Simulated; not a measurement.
Two isomers of C2H7GeNO: A = `[CH3][GeH2]/[N]=C\O`, B = `C=C(N)[O][GeH3]`.

Isolated molecules relaxed with PBE0-D4/def2-TZVP; ΔE leaves out vibrations. CCSD(T)/CBS adds triple-zeta CCSD(T) − MP2 to the extrapolated MP2 energy (def2 sets, frozen cores). DFT in def2-TZVPP. B3LYP here is the variant with VWN-RPA as its local correlation; programs differ in this. For Ge outer-core shells are correlated without core-valence functions, which leaves a few kJ/mol of doubt a bond. Scalar relativity is left out up to krypton. Each species was taken in one conformer, which may not be the lowest.

Problem. Which is lower in electronic energy at CCSD(T)/CBS, and by how much? (An estimate is asked.)

Solution. Computed: A, by 37.7 kJ/mol.

Problem. Give E(B) − E(A) in kJ/mol with ωB97M-V, B2PLYP, B3LYP-D4, CCSD/def2-TZVPP, HF/def2-TZVPP, MP2/def2-TZVPP, PBE-D4. (Best estimate.)

Solution. The calculation gave: ωB97M-V 31.6, B2PLYP 36.8, B3LYP-D4 30.6, CCSD/def2-TZVPP 36.6, HF/def2-TZVPP 25.3, MP2/def2-TZVPP 42.6, PBE-D4 38.1. None reverses the order clearly.

Largest T1 diagnostic: 0.013.

From PBE to PBE0 (25 % exact exchange), in def2-TZVPP and without D4, E(B) − E(A) moves by −4.1 kJ/mol. In def2-TZVPP, CCSD(T) changes the Hartree–Fock value by +14.1 kJ/mol (the triples alone add +2.7 kJ/mol) and MP2 changes it by +17.4 kJ/mol.

Wall-clock times of runs on species here (12 atoms): PBE-D4/def2-TZVPP single point (2 runs), 3.1 s each; B3LYP-D4/def2-TZVPP single point (2 runs), 6 to 7 s each; wB97M-V/def2-TZVPP single point (2 runs), 15 to 16 s each; CCSD(T)/def2-TZVPP single point (2 runs), 6.6 to 7.1 min each. They ran on 4 threads of Arm Neoverse V1. The hosts were shared, and the program was a development build.
